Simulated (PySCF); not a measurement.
An unknown gives this computed stick spectrum. The calculation used TDDFT PBE0/def2-SVPD, vertical, gas phase, core orbitals frozen in the response (PySCF 2.14.0, density-fitted response routines). Geometries: GFN2-xTB, one conformer each.

```csv
state,E (eV),λ (nm),f
S1,4.86,255.2,0.0014
S2,5.17,239.7,0.0002
S3,5.68,218.2,0.330
S4,6.59,188.2,0.0018
S5,6.73,184.3,0.0068
S6,6.90,179.6,0.071
```

Triplets computed (Tamm–Dancoff): 3.70, 4.10 eV.

Orbital energies (eV): HOMO-3 -8.79, HOMO-2 -7.65, HOMO-1 -7.39, HOMO -7.11, LUMO -0.74, LUMO+1 0.63, LUMO+2 0.96.

Task: Which structure fits? All have the formula C7H9N.
A. `N#C[C@@H]1C[C@H]2C[C@@H]1C2`
B. `C=CC(C=C)=CN=C`
C. `CC/N=C/C=C1C=C1`
D. `CC#CC1=NCCC1`
E. `C[C@H]1CCC=C1C#N`

Result: D. Its S1 lies at 4.86 eV; the nearest of the others has S1 at 4.04 eV. S1 is HOMO-1→LUMO (99%). Löwdin shares by element: HOMO carbon 54% or more, nitrogen 23% (atoms not listed hold the other 24%); LUMO carbon 52% or more, nitrogen 28% (atoms not listed hold the other 20%). At the same level the other candidates give, for their lowest levels:
- `C[C@H]1CCC=C1C#N`: 5.86 eV (f 0.290); 6.32 eV (f 0.004); 6.83 eV (f 0.001); 6.89 eV (f 0.002); 7.25 eV (f 0.003); T1 3.56 eV; HOMO -7.55, LUMO -1.22 eV
- `N#C[C@@H]1C[C@H]2C[C@@H]1C2`: 7.71 eV (f 0.001); 8.05 eV (f 0.005); 8.10 eV (f 0.009); 8.45 eV (f 0.005); 8.52 eV (f 0.045); T1 6.41 eV; HOMO -8.92, LUMO 0.43 eV
- `CC/N=C/C=C1C=C1`: 3.87 eV (f 0.007); 4.56 eV (f 0.000); 4.83 eV (f 0.000); 5.36 eV (f 0.769); 5.87 eV (f 0.000); T1 3.02 eV; HOMO -6.01, LUMO -1.08 eV
- `C=CC(C=C)=CN=C`: 4.04 eV (f 0.034); 4.29 eV (f 0.596); 4.98 eV (f 0.040); 5.43 eV (f 0.152); 5.85 eV (f 0.019); T1 2.29 eV; HOMO -6.24, LUMO -1.77 eV

Cost: 5 timed runs behind this (TDDFT PBE0/def2-SVPD; inputs of 17 atoms) took 18 to 94 s of wall time each (median 50 s), on one thread of various AMD EPYC, Arm Neoverse and Intel Xeon processors. The hosts were shared with other jobs.
